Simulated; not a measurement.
All-electron atom: Po LXXXIII in [He]. All-electron calculation, non-relativistic Kohn-Sham, LB94 model potential, spin-polarised, spherical densities, point nucleus; relativity is left out, which matters for an element this heavy. Program: a radial shooting solver on a logarithmic mesh with Libxc functionals.

Normalised radial functions P(r) = r R(r), r in bohr:

```
   r/bohr * 1s (the largest magnitude, 6.72, reaches the edge; | marks zero)
 0.001179 |            *
 0.001373 |              *
 0.001598 |                 *
  0.00186 |                   *
 0.002165 |                      *
 0.002521 |                         *
 0.002935 |                            *
 0.003417 |                               *
 0.003977 |                                   *
 0.004593 |                                      *
 0.005348 |                                          *
 0.006225 |                                             *
 0.007247 |                                                 *
 0.008437 |                                                   *
 0.009822 |                                                     *
  0.01143 |                                                      *
  0.01331 |                                                      *
   0.0155 |                                                    *
  0.01804 |                                                 *
    0.021 |                                            *
  0.02445 |                                       *
  0.02824 |                                *
  0.03287 |                         *
  0.03827 |                   *
  0.04455 |            *
  0.05186 |        *
  0.06038 |    *
  0.07029 | *
```

1s: eigenvalue -94382 eV, 0 radial nodes, <r> = 0.0179 bohr, 90 % of the charge inside 0.0319 bohr.

Timing: the calculation behind this took 0.02 s of wall time on one thread (processor not recorded).
